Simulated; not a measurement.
**C2H9GeN: structure from calculated spectroscopic constants**

These gas-phase data were calculated for one isomer of C2H9GeN at PBE-D3(BJ)/def2-SVP (harmonic, unscaled wavenumbers; equilibrium rotational constants with average atomic masses):

* rotational constants: 4.992, 4.677, 2.957 GHz
* all wavenumbers above 1500 cm⁻¹: 3517, 3424, 3098, 3084, 3084, 3078, 2984, 2975, 2057, 1505
* dipole moment: 1.40 D (PBE0/def2-TZVPD)

Candidates:

(1) `C[CH2][GeH2][NH2]`, a singlet
(2) `[CH3][GeH]([CH3])[NH2]`, a singlet

**Question.** Assign the data to one candidate and say why.

**Answer.** Candidate (2). 1 mode lies between 1900 and 2250 cm⁻¹, one for each Ge–H bond, while (1) has 2.

The same quantities for all candidates:

```tsv
	rotational constants (GHz)	wavenumbers above 1500 cm⁻¹	dipole (D)	E above the lowest, PBE-D3(BJ)/def2-SVP (kcal/mol)
(1)	7.392, 2.992, 2.387	3527, 3432, 3047, 3040, 3026, 2976, 2957, 2074, 2063, 1503	1.75	7.9
(2)	4.992, 4.677, 2.957	3517, 3424, 3098, 3084, 3084, 3078, 2984, 2975, 2057, 1505	1.40	0.0
```

Harmonic stretches to hydrogen usually lie a few per cent above observed fundamentals. Each candidate is one conformer. Programs: an electronic-structure code.

Cost: 6 timed runs behind this (inputs of 13 atoms) took 8.1 to 89 s of wall time each (median 14 s), on 2 threads of Arm Neoverse V2. Launch command: `dft run input.yaml --threads 2 --pin off --max-ram 4350MiB --events-out events.jsonl --progress --plain --runs-dir runs`. The hosts were shared, so the times are rough. The program was a development build.
